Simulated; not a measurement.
Series CuX(CNMe): PBE0-D4/def2-SVP single points on relaxed structures, gas phase. Binding counts from free atoms in the multiplicity of their measured ground term, without zero-point energy. Names give formal oxidation states. The structures are stationary points that may keep the symmetry of their start.

```csv
species,atoms,state,geometry,HOMO (eV),LUMO (eV),gap (eV),binding per atom (eV),point group (within 0.1 Å)
Cu(CNMe)F (C2H3CuFN),8,singlet,PBE-D4/def2-SVP,-6.81,-0.93,5.89,4.07,C3v
Cu(CNMe)H (C2H4CuN),8,singlet,PBE0-D4/def2-SVP,-5.72,-0.69,5.03,3.82,C3v
Cu(CNMe)Cl (C2H3ClCuN),8,singlet,r2SCAN-D4/def2-SVP,-6.52,-1.01,5.51,4.02,C3v
Cu(CNMe)(SH) (C2H4CuNS),9,singlet,r2SCAN-D4/def2-SVP,-5.28,-0.96,4.32,3.87,–
Cu(CNMe)(OH) (C2H4CuNO),9,singlet,PBE0-D4/def2-SVP,-5.52,-0.61,4.91,3.99,–
Cu(CNMe)(NH2) (C2H5CuN2),10,singlet,r2SCAN-D4/def2-SVP,-4.50,-0.52,3.98,3.85,–
```

The gap (eV) runs from 3.98 (Cu(CNMe)(NH2)) to 5.89 (Cu(CNMe)F).

Time and hardware: 18 of the runs behind this (inputs of 8 to 10 atoms) took 1.1 to 20 s of wall time each (median 3.4 s), on 4 threads of AMD EPYC 7R43 or Arm Neoverse V1. The hosts were shared with other jobs. The program was a development build.
